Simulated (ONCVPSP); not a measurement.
## fermium ONCV: all-electron and pseudo phase curves

```
Element                 : Fm
Generator               : ONCVPSP 4.0.1
Type                    : optimised norm-conserving Vanderbilt (ONCV)
Functional              : PBE
Relativity              : scalar-relativistic
Frozen core             : [Xe] 4f14 5d10 6s2
Valence charge          : 20
Reference configuration : 5f12 6p6 7s2
Partial waves           : 7s: rc 3.10 bohr, ncon 5, nbas 10, qcut 1.8 1/bohr, 3 projectors, debl 3.9 Ha; 6p: rc 2.40 bohr, ncon 5, nbas 9, qcut 5.7 1/bohr, 2 projectors, debl 1.7 Ha; d scattering state at 0.26 Ha: rc 2.85 bohr, ncon 4, nbas 8, qcut 3.4 1/bohr, 2 projectors, debl 2.1 Ha; 5f: rc 1.45 bohr, ncon 3, nbas 7, qcut 13.2 1/bohr, 2 projectors, debl 2.3 Ha
Local potential         : polynomial inside 1.20 bohr (lpopt 5, dvloc0 2 Ha)
Core correction         : polynomial model core, fcfact 0.45
```

In the d channel the program set the typed energies aside and used 0.050, 2.150 Ha.

The phase is arctan(r·R′/R) of the radial function R(r), unwrapped; energies in Ha, scanned from -2 to 5 Ha. A pole is an energy at which the radial function vanishes at the test radius. The pseudo phase is shifted by a multiple of π to meet the all-electron one at the reference energy, and phase errors are pseudo minus all-electron; the curves can meet again beyond the range given. Levels narrower than the energy grid can be missing from the lists of poles.

Q: For each channel, where are the poles, and over which energies does the pseudopotential scatter like the atom?

A:

```tsv
channel	radius (bohr)	reference energy (Ha)	poles, all-electron	poles, pseudo	unbroken range about the reference energy with phases within 0.05 rad	phase error 1 Ha above the reference energy (rad)
s	3.15	-0.15	0.74, 4.12	0.73, 4.12	below 1.8	-0.005
p	2.43	-0.92	-0.63, 3.86	-0.63, 2.95, 4.05	below 2.9	-0.000
d	2.89	0.05	0.52, 3.58	0.52, 3.62	below 4.9	+0.001
f	1.47	-0.18	0.70	0.70	the whole range	+0.000
```

Note: ghosts flagged at negative energy: s at -97.1 eV, d at -499.9 eV; GHOST(+) flagged for p at 81.5 eV, s at 173.0 eV. A true bound ghost makes a file unfit for plane-wave use.

Phases in the s channel:

```json
{"E (Ha)": "-1.98", "all-electron": "1.367", "pseudo": "1.357"}
{"E (Ha)": "-1.62", "all-electron": "1.326", "pseudo": "1.321"}
{"E (Ha)": "-1.26", "all-electron": "1.266", "pseudo": "1.262"}
{"E (Ha)": "-0.90", "all-electron": "1.149", "pseudo": "1.145"}
{"E (Ha)": "-0.54", "all-electron": "0.792", "pseudo": "0.787"}
{"E (Ha)": "-0.18", "all-electron": "-0.637", "pseudo": "-0.637"}
{"E (Ha)": "0.18", "all-electron": "-1.326", "pseudo": "-1.327"}
{"E (Ha)": "0.54", "all-electron": "-1.510", "pseudo": "-1.514"}
{"E (Ha)": "0.90", "all-electron": "-1.611", "pseudo": "-1.616"}
{"E (Ha)": "1.26", "all-electron": "-1.705", "pseudo": "-1.715"}
{"E (Ha)": "1.62", "all-electron": "-1.863", "pseudo": "-1.889"}
{"E (Ha)": "1.98", "all-electron": "-2.498", "pseudo": "-2.643"}
{"E (Ha)": "2.34", "all-electron": "-4.160", "pseudo": "-4.202"}
{"E (Ha)": "2.70", "all-electron": "-4.487", "pseudo": "-4.494"}
{"E (Ha)": "3.06", "all-electron": "-4.591", "pseudo": "-4.592"}
{"E (Ha)": "3.42", "all-electron": "-4.646", "pseudo": "-4.646"}
{"E (Ha)": "3.78", "all-electron": "-4.683", "pseudo": "-4.683"}
{"E (Ha)": "4.14", "all-electron": "-4.714", "pseudo": "-4.714"}
{"E (Ha)": "4.50", "all-electron": "-4.743", "pseudo": "-4.744"}
{"E (Ha)": "4.86", "all-electron": "-4.775", "pseudo": "-4.778"}
```

Cost: the ONCVPSP run behind this took 11 s of wall time on one thread (processor not recorded).
